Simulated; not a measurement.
The numbers below are computed, except where a source is named.
Removal energies from neutral actinium, [Rn] 6d(3/2: 1, 5/2: 0) 7s2, by Delta-SCF beside the eigenvalue of the level emptied. Code: a radial shooting solver on a logarithmic mesh with Libxc functionals. Model: Dirac Kohn-Sham, PBE, spin-unpolarised, spherical densities, finite nucleus; Fermi nuclear charge, rms radius of each element as measured or else 0.836 A^(1/3) + 0.57 fm. Sub-shells are occupied by j as written (lower j first in brackets).

removed from,final configuration,Delta-SCF (eV),-eigenvalue (eV)
6d3/2,[Rn] 7s2,5.339,2.410
7s1/2,"[Rn] 6d(3/2: 1, 5/2: 0) 7s1",6.204,3.893
6p3/2,"[Hg] 6p(1/2: 2, 3/2: 3) 6d(3/2: 1, 5/2: 0) 7s2",22.378,18.262
6p1/2,"[Hg] 6p(1/2: 1, 3/2: 4) 6d(3/2: 1, 5/2: 0) 7s2",29.456,24.948

Run times: 5 timed runs behind this took 0.2 to 3.7 s of wall time each (median 0.22 s), on one thread (processor not recorded).
